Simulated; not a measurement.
Results of a calculation; reference values are marked as such.
Initial-state core-level shifts of neutral moscovium when its valence configuration changes from [Rn] 5f14 6d10 7s2 7p3. Code: a radial shooting solver on a logarithmic mesh with Libxc functionals. Model: scalar-relativistic Kohn-Sham, r2SCAN, spin-unpolarised, spherical densities, finite nucleus; meta-GGA in the generalised Kohn-Sham scheme; Fermi nuclear charge, rms radius 6.1 fm (estimated from 0.836 A^(1/3) + 0.57 fm). Shifts are changes of the shell-averaged eigenvalues in eV (positive: less bound); the change of the density at the nucleus, which sets a Mossbauer isomer shift, is in e/bohr^3, on a base of 5.382e+07.

| valence | 2s | 2p | 4d | 5d | density at nucleus |
|---|---|---|---|---|---|
| 5f13 6d10 7s2 7p4 | -15.234 | -15.275 | -15.524 | -13.069 | +1769 |
| 5f12 6d10 7s2 7p5 | -30.811 | -30.896 | -31.350 | -26.256 | +3586 |
| 5f13.5 6d9.5 7s2 7p4 | -10.060 | -10.083 | -10.164 | -8.910 | +1147 |
| 5f14 6d8 7s2 7p5 | -9.855 | -9.865 | -9.665 | -9.469 | +1057 |
| 5f14 6d10 7s1 7p4 | -2.323 | -2.318 | -2.335 | -2.327 | -3307 |
| 5f13 6d10 7s1 7p5 | -17.482 | -17.518 | -17.784 | -15.315 | -1857 |

Cost: 7 timed runs behind this took 0.16 to 0.18 s of wall time each (median 0.17 s), on one thread (processor not recorded).
